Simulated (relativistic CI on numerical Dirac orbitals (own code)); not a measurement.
A reference radial Dirac CI calculation of Hs II gave the lowest total energy -42718.87437 Ha in 37 SCF steps, from this input:

```
atom Hs  Z=108  charge=1  electrons=107
nucleus A=269  rms_radius_fm=5.9666
hamiltonian dirac-coulomb  breit=on  qed=on  c_scale=1
orbitals kli  potential=per-configuration
slater_scale 1
correlation none
mixing on
grid step=0.0125 r_max=161.8
scf mixing=0.4 start=green max_iterations=150 tolerance=2e-08 node_fill=0.05
configurations
  [Rn] 5f14 6d5 7s2
  [Rn] 5f14 6d6 7s
  [Rn] 5f14 6d7
end
```

One setting was then changed (and the iteration limit cut to 59), and the output read:

```
SCF 1: [Rn] 5f14 6d5 7s2
 iter      energy (Ha)   residual   last orbital (Ha)
    1    -42788.656598   2.91e+00     -1.17488
    2    -42831.178778   1.29e+00     -0.71246
    3    -42835.463166   5.58e-01     -0.70154
    4    -42836.387016   2.13e-01     -0.73668
    5    -42836.501812   2.42e-02     -0.74534
    6    -42836.503639   3.46e-03     -0.74773
    7    -42836.503020   1.38e-03     -0.74871
    8    -42836.503079   5.63e-04     -0.74920
    9    -42836.502933   6.99e-05     -0.74913
   10    -42836.502909   1.14e-05     -0.74912
   11    -42836.502909   6.49e-07     -0.74913
   12    -42836.502909   8.28e-08     -0.74913
   13    -42836.502909   4.42e-08     -0.74913
   14    -42836.502909   1.44e-09     -0.74913
SCF 2: [Rn] 5f14 6d6 7s
 iter      energy (Ha)   residual   last orbital (Ha)
    1    -42787.649221   2.92e+00     -1.17488
    2    -42831.154347   1.28e+00     -0.69939
    3    -42835.426211   5.54e-01     -0.67306
    4    -42836.434846   9.08e-02     -0.71156
    5    -42836.454053   2.66e-02     -0.70437
    6    -42836.455774   3.28e-03     -0.70582
    7    -42836.455394   7.56e-04     -0.70695
    8    -42836.455430   5.41e-04     -0.70717
    9    -42836.455296   4.12e-05     -0.70706
   10    -42836.455278   8.39e-06     -0.70706
   11    -42836.455278   4.66e-07     -0.70706
   12    -42836.455278   1.74e-08     -0.70706
SCF 3: [Rn] 5f14 6d7
 iter      energy (Ha)   residual   last orbital (Ha)
    1    -42786.558315   2.92e+00     -1.58616
    2    -42831.073788   1.28e+00     -0.64924
    3    -42835.353065   5.48e-01     -0.54295
    4    -42836.348408   1.11e-01     -0.58111
    5    -42836.360928   2.80e-02     -0.55952
    6    -42836.364524   1.37e-02     -0.55538
    7    -42836.362197   1.11e-02     -0.56301
    8    -42836.361198   3.39e-03     -0.56063
    9    -42836.360701   2.86e-05     -0.55945
   10    -42836.360688   3.58e-06     -0.55947
   11    -42836.360685   1.57e-07     -0.55948
   12    -42836.360685   3.28e-08     -0.55947
   13    -42836.360685   2.23e-09     -0.55947
orbital energies (Ha): 5f5/2 -2.1865  5f7/2 -2.0271  6s -4.3396  6p1/2 -3.1443  6p3/2 -2.0263  6d3/2 -0.7377  6d5/2 -0.6612  7s -0.7491
configuration averages (Ha): Dirac-Coulomb, Breit, QED
  6d5 7s2                     -42836.502909   68.940445   49.606635
  6d6 7s                      -42836.455278   68.939273   49.604667
  6d7                         -42836.360685   68.938162   49.602819
levels: no., configuration, term, J, E (cm-1), weight
   1 6d5 7s2                6S   5/2              0.0  0.54
   2 6d6 7s                 6D   9/2          10646.6  0.81
   3 6d5 7s2                6S   5/2          11178.6  0.29
   4 6d5 7s2                4P   3/2          14223.3  0.31
   5 6d6 7s                 6D   5/2          16344.6  0.37
   6 6d6 7s                 6D   7/2          16500.6  0.87
   7 6d5 7s2                4P   1/2          16648.8  0.37
   8 6d5 7s2                4G   7/2          17968.1  0.36
   9 6d6 7s                 6D   5/2          19967.1  0.26
  10 6d6 7s                 6D   3/2          20153.4  0.50
  11 6d5 7s2                4G   11/2         20804.3  0.62
  12 6d5 7s2                4G   9/2          21628.9  0.59
  13 6d5 7s2                4D   7/2          22640.0  0.25
  14 6d6 7s                 6D   1/2          23000.0  0.66
lowest total energy -42718.151193 Ha
warning: orbitals of one symmetry overlap by 5.7e-04
end: converged
```

(1) Which setting was changed?
A. charge
B. QED terms
C. configuration list
D. grid step

## Answers

(1) D. The grid step 0.15. This setting is bad on purpose; its numbers may not be properties of the ion.
